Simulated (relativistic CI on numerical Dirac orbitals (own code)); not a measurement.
# Radial parameters of Ds¹⁰³⁺

Calculated at this level of theory: Dirac-Coulomb-Breit CI, orbitals from a KLI potential per configuration, QED by a radiative potential, unscaled Slater integrals (own radial code, finite nucleus).

Slater integrals F^k, G^k are unscaled and averaged over j, outside the closed core 1s2; ζ comes from projecting the Hamiltonian with its Breit term on Σ l·s of the shell.

- 2s2 2p3: F^2(2p,2p) = 2.2224e+06, ζ(2p) = 5.4675e+07 cm⁻¹; <r>(2p) = 0.0399, <r^2>(2p) = 0.002008 (bohr units).
- 2s 2p4: F^2(2p,2p) = 2.2217e+06, G^1(2s,2p) = 2.5767e+06, ζ(2p) = 5.4681e+07 cm⁻¹; <r>(2s) = 0.04082, <r^2>(2s) = 0.002047, <r>(2p) = 0.03991, <r^2>(2p) = 0.002009 (bohr units).
- 2p5: ζ(2p) = 5.4688e+07 cm⁻¹; <r>(2p) = 0.03994, <r^2>(2p) = 0.002012 (bohr units).

Averages of the first 10 configurations, taken without configuration mixing, which lowers the lowest level and can move excited configurations by several eV; other configurations of the list can lie among them:

| Configuration | Parity | States | Average energy above the lowest level (eV) |
| --- | --- | --- | --- |
| 2s2 2p3 | odd | 20 | 10119.6 |
| 2s 2p4 | even | 30 | 17557.7 |
| 2p5 | odd | 6 | 25108.1 |
| 2s2 2p2 3s | even | 30 | 32018.0 |
| 2s2 2p2 3p | odd | 90 | 34199.9 |
| 2s2 2p2 3d | even | 150 | 35705.8 |
| 2p4 3s | even | 30 | 46936.4 |
| 2p4 3p | odd | 90 | 49089.6 |
| 2s 2p3 3s | odd | 80 | 39420.8 |
| 2p4 3d | even | 150 | 50599.8 |

The calculation behind this took 0.63 s on one thread (processor not recorded).
